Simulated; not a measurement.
Q: These are the eigenvalues of the occupied orbitals of an atom or ion with whole-number occupations (eV). Method: scalar-relativistic Kohn-Sham, PBE, spin-polarised, spherical densities, finite nucleus; Fermi nuclear charge, rms radius of each element as measured or else 0.836 A^(1/3) + 0.57 fm; computed with a radial shooting solver on a logarithmic mesh with Libxc functionals.

orbital  eigenvalue
1s down   -133729.6
1s up     -133729.6
2s up     -26864.42
2s down   -26864.13
2p up     -22198.63
2p down   -22198.35
3s up     -8101.262
3s down   -8093.521
3p up     -6818.608
3p down   -6810.220
3d up     -5799.558
3d down   -5793.035
4s up     -3226.289
4s down   -3215.156
4p up     -2790.259
4p down   -2780.073
4d up     -2394.030
4d down   -2383.908
4f up     -2006.763
4f down   -1994.767

Which element is it, and in what charge state? The configuration may be excited. Open shells, if any, are filled with parallel spins first.

A: Z = 97, berkelium, charge +42: Bk42+ in [Kr] 4d10 4f9. The list shows which subshells hold electrons but not how many an open one holds; the 1s level, -4914.5 hartree, gives Z - s = 99.1 by -(Z - s)^2/2, which with screening and relativity narrows Z to a few neighbours, and the depths of the outer levels then fix element, charge and occupations together.

Time and hardware: the run behind this took 0.2 s on one thread (processor not recorded).
